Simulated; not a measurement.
Task: Name a neutral molecule of Al, C, Cl, Si and H with HOMO–LUMO gap (ωB97M-V/def2-TZVPP) between 8.90 and 9.20 eV and HOMO energy (PBE0/def2-TZVPP) between -7.65 and -7.35 eV (PBE0-D4/def2-TZVP geometry).

Result: `C=[CH][AlH][SiH2]Cl` (8.98 eV, -7.41 eV); `[CH3][AlH][SiH2]Cl` (9.04 eV, -7.35 eV); `C#C[SiH2][AlH][Cl]` (9.17 eV, -7.55 eV); `C=[C](Cl)[AlH][SiH3]` (9.10 eV, -7.59 eV); `[SiH3][AlH][CH2]CCl` (9.14 eV, -7.56 eV). Other molecules can fit too; these were computed, each in one conformer that needn't be the lowest.

Wall times of runs on species here: PBE0-D4/def2-TZVP vibrational analysis (2 runs), 88 s to 5.8 min each. They ran on 2 to 4 threads of AMD EPYC (where recorded). Some shared hosts; development build.
